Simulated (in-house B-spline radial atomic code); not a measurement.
## At II (At+): [Kr] 4d10 4f14 5s1 5p6 5d10 6s2 6p5 (with a hole in an inner shell)

Computed with an all-electron radial atomic-structure program (B-spline basis): Dirac-Kohn-Sham relativistic LDA, spherical fractional occupations, Fermi nucleus of rms radius 5.53912 fm.

Z_r = [3n² - l(l+1)]/(2<r>); Z_e = n√(-2ε); the last column is Slater's effective charge. Values are occupation-weighted means over j. An effective charge above Z reflects the relativistic contraction of the inner shells.

```
shell  electrons   ε (eV)  <r> (bohr)    Z_r    Z_e  Slater
   1s          2   -94979     0.01537  97.62  83.55   84.70
   2s          2   -17240     0.06387  93.94  71.19   80.85
   2p          6   -14891     0.05835  85.69  66.17   80.85
   3s          2    -4224      0.1659  81.35  52.86   73.75
   3p          6  -3544.6      0.1676  74.56  48.42   73.75
   3d         10  -2794.5      0.1531  68.60  42.99   63.85
   4s          2  -1009.4      0.3643  65.87  34.45   57.25
   4p          6  -783.14      0.3875  59.35  30.35   57.25
   4d         10  -506.68      0.4069  51.60  24.41   45.85
   4f         14  -214.59      0.4173  43.13  15.89   34.45
   5s          1  -202.73      0.7861  47.70  19.30   27.70
   5p          6  -135.39      0.8841  41.29  15.77   27.70
   5d         10  -54.793       1.095  31.50  10.03   14.85
   6s          2  -30.249       1.867  28.93   8.95    8.45
   6p          5  -16.264       2.363  22.43   6.56    8.45
```

The least bound orbital is 6p3/2 at -14.99 eV, and it is also the most diffuse (<r> = 2.456 bohr). The part-filled 5s shell lies below the filled 6s shell in orbital energy.

Spin-orbit splittings of the orbital energies (j = l + 1/2 above j = l - 1/2 when positive): 2p 2562 eV, 3p 578.3 eV, 3d 122.4 eV, 4p 144.8 eV, 4d 27.18 eV, 4f 6.51 eV, 5p 30.49 eV, 5d 4.188 eV, 6p 3.816 eV.

For the 1s electron the small component carries 10.5 % of the norm, the zero-frequency Breit interaction raises the level by 384.2 eV, self-energy by 253.3 eV, and vacuum polarisation lowers it by 56.53 eV.

Run time: the run behind this took 2.1 s (wall time) on one thread (processor not recorded).
